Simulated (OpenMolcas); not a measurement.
# Yb V: effect of correlating more closed shells

| Quantity | Value |
| --- | --- |
| Program | OpenMolcas 26.06 |
| Basis | ANO-RCC-VTZP [8s7p5d3f2g1h] |
| Scalar Hamiltonian | DKH2, point nucleus |
| Active space | 12 electrons in 7 orbitals (4f) |
| State averaging | 2S+1 = 3 even, 21 roots; 2S+1 = 1 even, 28 roots (27 in the spin-orbit step) |
| Spin-orbit coupling | RASSI with atomic mean-field integrals over the reference wave functions, term energies averaged over their components |

Methods on the same reference wave functions:
A. CASSCF
B. SS-CASPT2, IPEA 0.25 Eh, imaginary shift 0.1 Eh (closed shells correlated: none)
C. SS-CASPT2, IPEA 0.25 Eh, imaginary shift 0.1 Eh (closed shells correlated: 5s 5p)
D. SS-CASPT2, IPEA 0.25 Eh, imaginary shift 0.1 Eh (closed shells correlated: 4d 5s 5p)

Energies in cm-1 above 4f12 3H6, the measured ground level; measured values from the list in Tchang-Brillet, Wyart, Meftah and Ait Mammar, Atoms 6, 52 (2018).

```csv
Level,A,B,C,D,Measured
4f12 3H6,0.0,0.0,0.0,0.0,0.0
4f12 3F4 [55 %],7311,6820,6470,6110,
4f12 3H5,9630,9640,9650,9660,9580
4f12 3H4 [57 %],15132,14870,14700,14540,14405
4f12 3F3,18241,17500,16900,16450,16372
4f12 3F2,19563,18650,17870,17290,16877
4f12 1G4 [55 %],24937,24720,24690,24480,24193
4f12 1I6,45231,43980,42640,41840,39038
4f12 3P1,49817,47360,45280,43960,41081
4f12 3P2 [63 %],50891,48710,46850,45650,43120
4f12 3P0,51368,48910,46840,45510,39792
```

Deviations, from unrounded energies. A percentage is the sum of absolute deviations over the sum of measured energies, with the sign that they share, or ± where signs differ.

```
                        Against measurement  Levels      A      B     C     D
             mean absolute deviation (cm-1)       9   4500   3300  2300  1700
      fine structure of the ground term (%)       2   +3.2   +2.2  +1.5  +0.9
other terms of the ground configuration (%)       7  +18.0  +13.3  +9.3  +6.7
```

D lies closest to measurement on these levels and A furthest from it. The largest miss of D in the table is 4f12 3P0, by +5700 cm-1. The ranking rests on the paired levels alone, and a cruder setting can come out closer through cancelling errors.

Among B to D the level of the table that moves most is 4f12 3P1, by 3400 cm-1 (lowest in D, highest in B).

The two smallest mean deviations differ by little beside CASPT2's spread within terms, so their order carries little weight.

From A to B the spin-free energies of the other terms of 4f12 shown, above 3H, scale by factors of 0.91 to 0.97.

The lowest spin-free term lies below A's lowest term by 0.397 hartree in B, 0.834 hartree in C, 1.232 hartree in D.

What an inner shell adds also hangs on whether the basis holds functions to correlate it.

The pairing of single computed levels and their measured partners. Energies are in cm-1, with the miss, computed minus measured, in parentheses; the term weight is the lowest over the columns.

```csv
Level,Measured,A,B,C,D,Term weight %,Paired by,Pair
4f12 3P1,41081,49817 (+8736),47360 (+6279),45280 (+4199),43960 (+2879),100,name (listed term from a fit),firm
4f12 3P0,39792,51368 (+11576),48910 (+9118),46840 (+7048),45510 (+5718),100,name (listed term from a fit),firm
```

"Name" means that the configuration has one term of that name, and list and calculation one level of it with that J. These measured values were read from a digital text, not a scan. As paired, the computed order differs from the listed one for the levels of 4f12 3P. The spin-orbit step lacks a higher 1S term of 4f12, which would mix with 4f12 3P0 and lower it. The pairing is firm, so the calculation misses by these amounts.

CASPT2 does not keep the components of a term degenerate, so their means are used; among the terms shown or strongly mixed into the levels shown the widest spread is 1500 cm-1 (4f12 1I, D). Some high roots are left out of the spin-orbit mixing, which shifts the levels that they would mix with. Some firmly paired levels miss their measured energy by over 15 % even with CASPT2 (concerns B, C). The CASPT2 spread within a term exceeds the gap to the next term for 4f12 1I and 4f12 3P, so the order of their levels is uncertain (concerns D). Computed and measured levels are paired by configuration, term and J, however far they differ. A level stays unpaired where the measured list used here lacks it, where its name finds no single partner or where under 55 % of it is one term. A level without a partner can miss by more than the paired ones, and the real levels can be mixed otherwise than the computed ones. Levels of configurations outside the active space are missing. The table leaves out levels that lie high or whose names do not pair safely across all columns.

The term weight is that of the spin-free term in the level, not the purity of its configuration. A share in square brackets marks a mixed level and gives the weight of the term that names it, the lowest over the columns.

Run times: 4 timed runs behind this took 12 to 47 s of wall time each, on one thread (processor not recorded). Launch command: `OMP_NUM_THREADS=1 MOLCAS_MEM=2252 MOLCAS_PROJECT=a pymolcas a.inp > a.log`.
